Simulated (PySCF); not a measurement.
## Telling isomers of C6H12OSi2 apart by NMR

Computed data (PySCF 2.14): shielding tensors at PBE0/pcSseg-1 (GIAO), GFN2-xTB structure. One averaged value for each set of equivalent atoms, single conformer, relativity neglected, gas phase.

δ = σ(ref) − σ, references computed at the same level: TMS for ¹H and ¹³C. Where no couplings were computed, multiplicities follow the n + 1 count of equivalent neighbours, and m marks all less simple cases (inequivalent or close neighbours, rings, F or P nearby). Shifts are as computed. Against solution values, carbons near 30 ppm lie about +3 ppm off and those near 130 ppm about +5 ppm. Of 1211 compounds with measured shifts, 218 miss one by over three times the rms of a fit or turn the order of signals round; such compounds aren't used in these exercises.

(1) Tabulate the signals of `CC1=CC[C@@H]2[SiH2]O[SiH2][C@H]12`, `C=C1CC[C@@H]2[SiH2]O[SiH2][C@H]12`, `[SiH3]OC1=C[SiH2][C@H]2C[C@@H]1C2`, `CC1=C2[SiH2]O[SiH2][C@H]2CC1`, `CC#C/C=C\C[SiH2]O[SiH3]` and their relative energies.

(2) What is the quickest way to tell CC1=C2[SiH2]O[SiH2][C@H]2CC1 from CC#C/C=C\C[SiH2]O[SiH3]?

(3) What is the quickest way to tell [SiH3]OC1=C[SiH2][C@H]2C[C@@H]1C2 from CC#C/C=C\C[SiH2]O[SiH3]?

(4) What is the quickest way to tell [SiH3]OC1=C[SiH2][C@H]2C[C@@H]1C2 from CC1=C2[SiH2]O[SiH2][C@H]2CC1?

## Answers

(1) 
| SMILES | carbon types | δC | δH | E rel. (kcal/mol) |
| --- | --- | --- | --- | --- |
| CC1=CC[C@@H]2[SiH2]O[SiH2][C@H]12 | 1×C 3×CH 1×CH2 1×CH3 | 148.9, 128.0, 47.8, 41.8, 32.3, 20.3 | 5.39 (m, 1H), 5.29 (m, 1H), 5.27 (m, 1H), 5.06 (m, 1H), 4.88 (m, 1H), 2.74 (m, 1H), 2.63 (m, 1H), 2.60 (m, 1H), 2.40 (m, 1H), 1.84 (s, 3H) | 1.2 |
| C=C1CC[C@@H]2[SiH2]O[SiH2][C@H]12 | 1×C 2×CH 3×CH2 | 161.7, 108.6, 40.8, 40.4, 33.9, 33.5 | 5.25 (br s, 1H), 5.18 (m, 1H), 5.10 (m, 1H), 5.07 (m, 1H), 5.07 (br s, 1H), 4.81 (m, 1H), 2.95 (m, 1H), 2.69 (m, 1H), 2.63 (m, 1H), 1.92 (m, 1H), 1.84 (m, 1H), 1.52 (m, 1H) | 4.3 |
| [SiH3]OC1=C[SiH2][C@H]2C[C@@H]1C2 | 1×C 3×CH 2×CH2 | 187.8, 81.3, 43.0, 36.0, 17.1 | 4.93 (s, 3H), 4.58 (m, 2H), 4.03 (t, 1H), 2.67 (m, 2H), 2.49 (m, 1H), 1.84 (m, 1H), 1.80 (m, 2H) | 53.2 |
| CC1=C2[SiH2]O[SiH2][C@H]2CC1 | 2×C 1×CH 2×CH2 1×CH3 | 161.9, 143.8, 48.0, 44.5, 32.0, 22.0 | 5.45 (m, 1H), 5.34 (m, 1H), 5.27 (m, 1H), 4.86 (m, 1H), 2.84 (m, 1H), 2.83 (m, 1H), 2.45 (m, 1H), 2.04 (m, 1H), 2.00 (s, 3H), 1.81 (m, 1H) | 0.0 |
| CC#C/C=C\C[SiH2]O[SiH3] | 2×C 2×CH 1×CH2 1×CH3 | 142.0, 116.4, 103.4, 83.1, 25.4, 6.1 | 5.96 (m, 1H), 5.65 (d, 1H), 5.14 (s, 3H), 4.95 (t, 2H), 2.46 (m, 2H), 2.28 (s, 3H) | 48.5 |

Energies are electronic energies at PBE0/pcSseg-1 on these geometries, without zero-point or thermal terms, each for the one conformer computed, which needn't be the lowest.

(2) Both give the same number of carbon signals, but DEPT or the intensities differ. The first has an allylic sp3 CH bonded to Si at 44.5 ppm, the second an alkene CH at 142.0 ppm. Their most deshielded carbons lie at 161.9 and 142.0 ppm. In the proton spectra the most deshielded non-exchanging signals are 5.45 (m, 1H) and 5.96 (m, 1H).

(3) Count the carbon signals: 5 against 6. The first has an alkene carbon bearing oxygen (C) at 187.8 ppm, the second an alkyne carbon (C) at 103.4 ppm. Their most deshielded carbons lie at 187.8 and 142.0 ppm. In the proton spectra the most deshielded non-exchanging signals are 4.93 (s, 3H) and 5.96 (m, 1H).

(4) Count the carbon signals: 5 against 6. The first has a β carbon of an enol-ether or enamine type C=C (CH) at 81.3 ppm, the second an allylic methyl carbon (CH3) at 22.0 ppm. Their most deshielded carbons lie at 187.8 and 161.9 ppm. In the proton spectra the most deshielded non-exchanging signals are 4.93 (s, 3H) and 5.45 (m, 1H).

Cost: 5 timed runs behind this (PBE0/pcSseg-1 NMR shielding; inputs of 21 atoms) needed 88 s to 3.4 min of wall time each (median 2.6 min), on one thread of Intel Xeon at 2.5 GHz or Intel Xeon at 2.7 GHz. The hosts were shared with other jobs, which can slow a run.
